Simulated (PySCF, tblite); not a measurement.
Isomers of C6H13NO2Si. Level: GFN2-xTB in tblite, geometry and Hessian alike; calculated harmonic values, unscaled, isolated species. Against measured fundamentals such values can be off by several per cent, at times by over 20. Modes of hydrogen on silicon can be 10 to 20 % off. One conformer each.

Electronic energies: PBE0/pcSseg-1 single points on the GFN2-xTB geometries (PySCF, gas phase).

```json
{"SMILES": "C=N[SiH2][C@H](C)CC(=O)OC", "electronic energy, lowest = 0 (kJ/mol)": "151.6"}
{"SMILES": "CC[C@@]1(/C=N/C)CO[SiH2]O1", "electronic energy, lowest = 0 (kJ/mol)": "47.4"}
{"SMILES": "C[C@@H]([SiH3])[C@@](C)(C=O)C(N)=O", "electronic energy, lowest = 0 (kJ/mol)": "127.5"}
{"SMILES": "CC(=O)N[SiH]1CCOCC1", "electronic energy, lowest = 0 (kJ/mol)": "0.0"}
{"SMILES": "C[SiH2][C@H](OC1CC1)C(N)=O", "electronic energy, lowest = 0 (kJ/mol)": "171.9"}
{"SMILES": "C=CCNC(=O)[C@H](C)O[SiH3]", "electronic energy, lowest = 0 (kJ/mol)": "111.1"}
```

Problem. How do GFN2-xTB zero-point energies change the relative energies?

Solution. 
```csv
SMILES,ZPE (kJ/mol),of it from modes above 1550 cm⁻¹,electronic (kJ/mol),"with ZPE, lowest = 0 (kJ/mol)",lowest mode (cm⁻¹),rings
CC(=O)N[SiH]1CCOCC1,488.5,240.2,0.0,0.0,59,1
CC[C@@]1(/C=N/C)CO[SiH2]O1,481.1,234.2,47.4,40.0,42,1
C=CCNC(=O)[C@H](C)O[SiH3],469.8,244.1,111.1,92.4,25,0
C[C@@H]([SiH3])[C@@](C)(C=O)C(N)=O,471.3,246.0,127.5,110.3,57,0
C=N[SiH2][C@H](C)CC(=O)OC,472.3,244.5,151.6,135.4,26,0
C[SiH2][C@H](OC1CC1)C(N)=O,471.7,242.9,171.9,155.1,36,1
```

The zero-point energies span 18.7 kJ/mol, from `C=CCNC(=O)[C@H](C)O[SiH3]` to `CC(=O)N[SiH]1CCOCC1`. The order is unchanged.

Problem. And how do the electronic energies of GFN2-xTB itself compare?

Solution. `CC(=O)N[SiH]1CCOCC1` 142.5; `CC[C@@]1(/C=N/C)CO[SiH2]O1` 0.0; `C=CCNC(=O)[C@H](C)O[SiH3]` 131.7; `C[C@@H]([SiH3])[C@@](C)(C=O)C(N)=O` 258.4; `C=N[SiH2][C@H](C)CC(=O)OC` 251.6; `C[SiH2][C@H](OC1CC1)C(N)=O` 312.5 kJ/mol, lowest = 0. Against the energies above, taken from the same isomer `CC(=O)N[SiH]1CCOCC1`, the largest difference is 189.9 kJ/mol.

Problem. What do entropy and thermal enthalpy add at 298.15 K and 1 bar (rigid rotor, harmonic oscillator, one conformer each)?

Solution. 
```tsv
SMILES	point group	symmetry number	S (J/(mol K))	H − H(0) (kJ/mol)	ZPE + H − H(0) − TS (kJ/mol)
CC(=O)N[SiH]1CCOCC1	C1	1	448.9	33.50	388.2
CC[C@@]1(/C=N/C)CO[SiH2]O1	C1	1	453.2	34.13	380.1
C=CCNC(=O)[C@H](C)O[SiH3]	C1	1	475.1	36.21	364.4
C[C@@H]([SiH3])[C@@](C)(C=O)C(N)=O	C1	1	451.7	35.63	372.3
C=N[SiH2][C@H](C)CC(=O)OC	C1	1	491.4	38.03	363.9
C[SiH2][C@H](OC1CC1)C(N)=O	C1	1	487.4	37.24	363.6
```

Wall times with 23 atoms in the input: PBE0/pcSseg-1 NMR shielding in PySCF (6 runs), 65 s to 2.7 min each. They ran on one thread of various Arm Neoverse and Intel Xeon processors. The hosts were shared with other jobs, which can slow a run.
